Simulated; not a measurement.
All-electron atom: Bh+ in [Rn] 5f14 6d4 7s2.

Method: Dirac Kohn-Sham, PBEsol, spin-unpolarised, spherical densities, point nucleus; open shells fill j = l - 1/2 first; computed with a radial shooting solver on a logarithmic mesh with Libxc functionals.

Energy parts (eV):
part                       energy
total                 -1139490.38
kinetic                1574515.59
electron-nucleus      -3108162.80
Hartree                 411366.07
exchange-correlation    -17209.24

Orbitals (lengths in bohr, moments of r in powers of bohr; r(90%) holds 90 % of the orbital's charge):
orbital,occ.,eigenvalue (eV),r(90%),<r^4>,<r>
1s1/2,2,-170121.9,0.0201,8.191e-08,0.01063
2s1/2,2,-33816.93,0.0704,0.00001017,0.04374
2p1/2,2,-32718.82,0.0600,5.514e-06,0.03451
2p3/2,4,-24302.73,0.0767,0.00001447,0.04706
3s1/2,2,-8937.431,0.171,0.0003649,0.1154
3p1/2,2,-8447.828,0.164,0.0003010,0.1074
3p3/2,4,-6433.350,0.195,0.0006038,0.1298
3d3/2,4,-5724.796,0.173,0.0003671,0.1109
3d5/2,6,-5362.728,0.181,0.0004404,0.1171
4s1/2,2,-2484.825,0.356,0.006950,0.2480
4p1/2,2,-2256.941,0.355,0.006834,0.2445
4p3/2,4,-1693.676,0.412,0.01252,0.2861
4d3/2,4,-1354.150,0.411,0.01209,0.2781
4d5/2,6,-1259.355,0.426,0.01405,0.2895
4f5/2,6,-812.3828,0.412,0.01205,0.2696
4f7/2,8,-785.0554,0.419,0.01293,0.2750
5s1/2,2,-615.6706,0.698,0.1055,0.4959
5p1/2,2,-518.3477,0.721,0.1187,0.5075
5p3/2,4,-363.1944,0.840,0.2194,0.5921
5d3/2,4,-225.8813,0.918,0.3094,0.6347
5d5/2,6,-203.5264,0.957,0.3659,0.6616
6s1/2,2,-106.0788,1.49,2.171,1.052
6p1/2,2,-74.2829,1.64,3.177,1.146
6p3/2,4,-46.4502,2.02,7.274,1.401
5f5/2,6,-46.2959,1.26,1.154,0.8223
5f7/2,8,-42.2145,1.30,1.304,0.8446
7s1/2,2,-14.7622,3.90,100.1,2.701
6d3/2,4,-13.5946,3.04,37.43,1.993
6d5/2,0,-11.7871,3.29,50.82,2.143
7p1/2,0,-8.8630,4.86,237.8,3.306
7p3/2,0,-6.3466,6.01,554.9,4.099

The highest occupied level is 6d3/2 at -13.595 eV. For comparison, the ionisation energy in NIST's Atomic Spectra Database is 17.5 eV (semi-empirical). In exact Kohn-Sham theory the highest level is minus the ionisation energy, but local and semilocal functionals leave it too shallow, through self-interaction and a potential that decays too fast; potentials with the right tail come closer. Summed over all electrons, <r^2> = 71.26 bohr^2, which gives a Langevin (diamagnetic) susceptibility term of -56.4 x 10^-6 cm^3/mol. The density falls to 0.001 e/bohr^3 at r = 4.35 bohr.

Beside tabulated values, note that spin-unpolarised runs miss the spin-polarisation part of the exchange energy of open shells.

The run behind this took 0.24 s of wall time on one thread (processor not recorded).
